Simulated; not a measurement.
The numbers below are computed, except where a source is named.
Species: neutral rutherfordium. Configuration: [Rn] 5f12 6d4 7s2 (not the ground configuration).

Code: a radial shooting solver on a logarithmic mesh with Libxc functionals. Model: scalar-relativistic Kohn-Sham, PBE, spin-polarised, spherical densities, finite nucleus; open shells are filled with parallel spins first (spin-orbit coupling, left out, can overturn this in heavy ions); Fermi nuclear charge, rms radius 5.95 fm (estimated from 0.836 A^(1/3) + 0.57 fm).

Energy parts (eV):
| part | energy |
|---|---|
| total | -1046537.93 |
| kinetic | 1308924.13 |
| electron-nucleus | -2719980.80 |
| Hartree | 380624.55 |
| exchange-correlation | -16105.82 |

Orbitals (lengths in bohr, moments of r in powers of bohr):
[
 {"orbital": "1s up", "occ.": "1", "eigenvalue (eV)": "-157657.5", "<r^4>": "9.865e-08"},
 {"orbital": "1s down", "occ.": "1", "eigenvalue (eV)": "-157657.5", "<r^4>": "9.865e-08"},
 {"orbital": "2s up", "occ.": "1", "eigenvalue (eV)": "-30991.98", "<r^4>": "0.00001262"},
 {"orbital": "2s down", "occ.": "1", "eigenvalue (eV)": "-30991.89", "<r^4>": "0.00001262"},
 {"orbital": "2p up", "occ.": "3", "eigenvalue (eV)": "-24424.87", "<r^4>": "0.00001338"},
 {"orbital": "2p down", "occ.": "3", "eigenvalue (eV)": "-24424.79", "<r^4>": "0.00001338"},
 {"orbital": "3s up", "occ.": "1", "eigenvalue (eV)": "-8132.075", "<r^4>": "0.0004448"},
 {"orbital": "3s down", "occ.": "1", "eigenvalue (eV)": "-8131.674", "<r^4>": "0.0004447"},
 {"orbital": "3p up", "occ.": "3", "eigenvalue (eV)": "-6357.317", "<r^4>": "0.0005948"},
 {"orbital": "3p down", "occ.": "3", "eigenvalue (eV)": "-6356.882", "<r^4>": "0.0005948"},
 {"orbital": "3d up", "occ.": "5", "eigenvalue (eV)": "-5103.290", "<r^4>": "0.0004698"},
 {"orbital": "3d down", "occ.": "5", "eigenvalue (eV)": "-5102.911", "<r^4>": "0.0004697"},
 {"orbital": "4s up", "occ.": "1", "eigenvalue (eV)": "-2225.891", "<r^4>": "0.008480"},
 {"orbital": "4s down", "occ.": "1", "eigenvalue (eV)": "-2225.592", "<r^4>": "0.008480"},
 {"orbital": "4p up", "occ.": "3", "eigenvalue (eV)": "-1649.309", "<r^4>": "0.01274"},
 {"orbital": "4p down", "occ.": "3", "eigenvalue (eV)": "-1649.061", "<r^4>": "0.01274"},
 {"orbital": "4d up", "occ.": "5", "eigenvalue (eV)": "-1171.327", "<r^4>": "0.01556"},
 {"orbital": "4d down", "occ.": "5", "eigenvalue (eV)": "-1171.040", "<r^4>": "0.01555"},
 {"orbital": "4f up", "occ.": "7", "eigenvalue (eV)": "-700.8398", "<r^4>": "0.01511"},
 {"orbital": "4f down", "occ.": "7", "eigenvalue (eV)": "-700.4186", "<r^4>": "0.01509"},
 {"orbital": "5s up", "occ.": "1", "eigenvalue (eV)": "-537.3179", "<r^4>": "0.1319"},
 {"orbital": "5s down", "occ.": "1", "eigenvalue (eV)": "-536.0976", "<r^4>": "0.1316"},
 {"orbital": "5p up", "occ.": "3", "eigenvalue (eV)": "-349.8667", "<r^4>": "0.2285"},
 {"orbital": "5p down", "occ.": "3", "eigenvalue (eV)": "-348.4098", "<r^4>": "0.2280"},
 {"orbital": "5d up", "occ.": "5", "eigenvalue (eV)": "-182.2380", "<r^4>": "0.4183"},
 {"orbital": "5d down", "occ.": "5", "eigenvalue (eV)": "-180.6520", "<r^4>": "0.4171"},
 {"orbital": "5f up", "occ.": "7", "eigenvalue (eV)": "-28.1449", "<r^4>": "1.743"},
 {"orbital": "5f down", "occ.": "5", "eigenvalue (eV)": "-26.3641", "<r^4>": "1.704"},
 {"orbital": "6s up", "occ.": "1", "eigenvalue (eV)": "-85.5182", "<r^4>": "2.807"},
 {"orbital": "6s down", "occ.": "1", "eigenvalue (eV)": "-83.6503", "<r^4>": "2.770"},
 {"orbital": "6p up", "occ.": "3", "eigenvalue (eV)": "-39.5392", "<r^4>": "7.497"},
 {"orbital": "6p down", "occ.": "3", "eigenvalue (eV)": "-37.3071", "<r^4>": "7.396"},
 {"orbital": "6d up", "occ.": "4", "eigenvalue (eV)": "-4.6313", "<r^4>": "81.95"},
 {"orbital": "6d down", "occ.": "0", "eigenvalue (eV)": "-2.3934", "<r^4>": "142.2"},
 {"orbital": "7s up", "occ.": "1", "eigenvalue (eV)": "-7.1242", "<r^4>": "168.7"},
 {"orbital": "7s down", "occ.": "1", "eigenvalue (eV)": "-5.3312", "<r^4>": "229.0"}
]

The highest occupied level is 6d up at -4.631 eV. Spin moment in Bohr magnetons: 6. The electron density at the nucleus is 1.951e+07 e/bohr^3 (large components only).

Timing: the calculation behind this needed 0.48 s on one thread (processor not recorded).
